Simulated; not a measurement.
All-electron atom: U in [Rn] 5f3 7s2 7p1 (not the ground configuration). All-electron calculation, non-relativistic Kohn-Sham, PBE, spin-unpolarised, spherical densities, point nucleus; relativity is left out, which matters for an element this heavy. Program: a radial shooting solver on a logarithmic mesh with Libxc functionals.

Normalised radial functions P(r) = r R(r), r in bohr:

| r | 6p |
|---|---|
| 0.0024 | 0.0041 |
| 0.003359 | 0.0076 |
| 0.004662 | 0.0138 |
| 0.006472 | 0.0244 |
| 0.008985 | 0.0417 |
| 0.01247 | 0.0679 |
| 0.01745 | 0.1037 |
| 0.02423 | 0.1402 |
| 0.03363 | 0.1577 |
| 0.04669 | 0.1221 |
| 0.06481 | 0.0066 |
| 0.0907 | -0.1564 |
| 0.1259 | -0.2151 |
| 0.1748 | -0.0336 |
| 0.2426 | 0.2568 |
| 0.3395 | 0.2356 |
| 0.4713 | -0.1997 |
| 0.6543 | -0.4606 |
| 0.9083 | -0.0509 |
| 1.261 | 0.6266 |
| 1.764 | 0.8669 |
| 2.449 | 0.5794 |
| 3.4 | 0.2190 |
| 4.72 | 0.0462 |
| 6.552 | 0.0045 |
| 9.169 | 0.0001 |
| 12.73 | 0.0000 |
| 17.67 | 0.0000 |

6p: eigenvalue -25.014 eV, 4 radial nodes at r = 0.0657, 0.181, 0.413, 0.931 bohr, <r> = 1.88 bohr, 90 % of the charge inside 2.70 bohr.

Timing: the run behind this took 0.21 s of wall time on one thread (processor not recorded).
